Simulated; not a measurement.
Reactions of C₅H₉B, SMILES `C#CCBCC`.

Program: an electronic-structure code. Geometries: PBE0-D4/def2-TZVP. ΔE: electronic, gas phase. CCSD(T)/CBS is the MP2 limit (def2-TZVPP, def2-QZVPP) plus CCSD(T) − MP2 in def2-TZVPP, frozen cores. This one scheme is used for every species. Each species was taken in one conformer, which may not be the lowest.

Task: Order these by ΔE at CCSD(T)/CBS, lowest first. (An estimate is asked.)
A. `C#CCBCC` + BH₃ → `BCBCC#C` + CH₄
B. `C#CCBCC` + `[SiH3]S` → `CCBS[SiH3]` + `C#CC`
C. `C#CCBCC` + `CC=N` → `C#C/N=C\C` + `CBCC`
D. `C#CCBCC` + `CCCCCS` → `BCC#C` + `CCCCCCCS`
E. `C#CCBCC` → `CBCC#CC`
F. `C#CCBCC` + `N[SiH3]` → `CCBN[SiH3]` + `C#CC`
G. `C#CCBCC` → `BCC#C` + `C=C`
H. `C#CCBCC` + CH₃SH → `CCBSC` + `C#CC`

Result: F (-130.7 kJ/mol), H (-96.8 kJ/mol), B (-87.7 kJ/mol), A (-79.2 kJ/mol), E (-26.6 kJ/mol), C (+22.0 kJ/mol), D (+47.9 kJ/mol), G (+152.1 kJ/mol).

Largest T1 diagnostic: 0.016, for `BCBCC#C`.

Wall-clock times of runs on species here: PBE0-D4/def2-TZVP vibrational analysis (13 runs), 1.7 s to 4.3 min each. They ran on 2 to 4 threads of various AMD EPYC, Arm Neoverse and Intel Xeon processors (where recorded). Some shared hosts; development build.
